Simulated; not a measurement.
Two members of one family (GaEt3 adduct), computed with an electronic-structure code in the gas phase. The two geometries come from different levels. Binding counts from free atoms in the multiplicity of their measured ground term, without zero-point energy. The structures are stationary points that may keep the symmetry of their start.

First: Ga(PH3)Et3 (singlet, charge 0, r2SCAN-D4/def2-SVP geometry).

```xyz
26

Ga   -0.004   -0.072    0.542
P     0.015    0.276   -2.069
H     0.450    1.513   -2.624
H    -1.192    0.170   -2.813
H     0.802   -0.569   -2.897
C    -1.622   -1.243    0.596
C    -1.468   -2.576   -0.138
H    -2.494   -0.685    0.207
H    -1.855   -1.430    1.662
H    -2.376   -3.205   -0.092
H    -1.241   -2.433   -1.213
H    -0.638   -3.175    0.276
C    -0.197    1.858    1.022
C    -1.494    2.509    0.536
H     0.680    2.419    0.649
H    -0.135    1.929    2.125
H    -1.576    3.575    0.817
H    -1.592    2.466   -0.564
H    -2.383    1.999    0.946
C     1.801   -0.920    0.665
C     2.958   -0.017    0.232
H     1.806   -1.860    0.084
H     1.946   -1.231    1.717
H     3.945   -0.511    0.312
H     2.857    0.312   -0.819
H     3.007    0.902    0.841
```

| level | HOMO (eV) | LUMO (eV) | gap (eV) | binding per atom (eV) |
| --- | --- | --- | --- | --- |
| PBE-D4/def2-SVP | -5.22 | -0.65 | 4.57 | 3.78 |
| PBE-D4/def2-TZVP | -5.34 | -0.95 | 4.38 | 3.76 |
| r2SCAN-D4/def2-TZVP | -5.55 | -0.71 | 4.83 | 3.72 |
| PBE0-D4/def2-SVP | -6.44 | 0.24 | 6.68 | 3.76 |
| PBE0-D4/def2-TZVP | -6.50 | -0.05 | 6.45 | 3.73 |

Second: Ga(THF)Et3 (singlet, charge 0, PBE-D4/def2-SVP geometry).

Cartesian coordinates in Å:
```
Ga 0.302 -0.719 -0.617
O -0.303 0.107 1.342
C -1.499 0.915 1.454
C -1.031 2.336 1.844
C 0.502 2.206 2.004
C 0.701 0.703 2.188
H -2.155 0.465 2.232
H -2.021 0.859 0.481
H -1.296 3.083 1.071
H -1.511 2.656 2.790
H 1.020 2.539 1.084
H 0.899 2.793 2.854
H 1.682 0.316 1.857
H 0.524 0.382 3.241
C 0.987 0.980 -1.462
C 1.475 0.761 -2.902
H 1.817 1.391 -0.845
H 0.183 1.749 -1.449
H 1.855 1.691 -3.380
H 2.301 0.019 -2.951
H 0.666 0.374 -3.560
C -1.502 -1.395 -1.205
C -2.302 -0.455 -2.116
H -2.092 -1.662 -0.299
H -1.328 -2.366 -1.720
H -3.286 -0.875 -2.422
H -2.514 0.525 -1.633
H -1.750 -0.218 -3.049
C 1.615 -2.055 0.107
C 1.017 -3.041 1.117
H 2.499 -1.535 0.541
H 2.018 -2.608 -0.772
H 1.747 -3.800 1.476
H 0.623 -2.522 2.017
H 0.158 -3.599 0.684
```

Estimate how these quantities change from the first to the second (second minus first).


```
              level  Δ HOMO (eV)  Δ LUMO (eV)  Δ gap (eV)  Δ binding per atom (eV)
    PBE-D4/def2-SVP         0.24         0.71        0.47                     0.36
   PBE-D4/def2-TZVP         0.25         0.67        0.42                     0.34
r2SCAN-D4/def2-TZVP         0.24         0.90        0.66                     0.31
   PBE0-D4/def2-SVP         0.23         0.71        0.48                     0.34
  PBE0-D4/def2-TZVP         0.24         0.60        0.36                     0.32
```

Wall-clock times: PBE-D4/def2-SVP single point (2 runs, 26 to 35 atoms), 3.1 to 8 s each; PBE-D4/def2-TZVP single point (3 runs, 26 to 35 atoms), 4.7 to 30 s each; r2SCAN-D4/def2-SVP relaxation (26 atoms), 18 s; r2SCAN-D4/def2-TZVP single point (3 runs, 26 to 35 atoms), 9 to 56 s each; PBE0-D4/def2-SVP single point (4 runs, 26 to 35 atoms), 4.5 to 96 s each; PBE-D4/def2-SVP relaxation (35 atoms), 41 s; PBE0-D4/def2-TZVP single point (5 runs, 26 to 35 atoms), 16 s to 2.6 min each. They ran on 4 threads of Arm Neoverse V1 or Intel Xeon Platinum 8488C. Launch command: `dft run in.yaml --threads 4 --pin off --events-out ev --progress --plain --max-ram 6963MiB`. The times give a sense of scale, and aren't a controlled comparison. The hosts were shared with other jobs. The program was a development build.
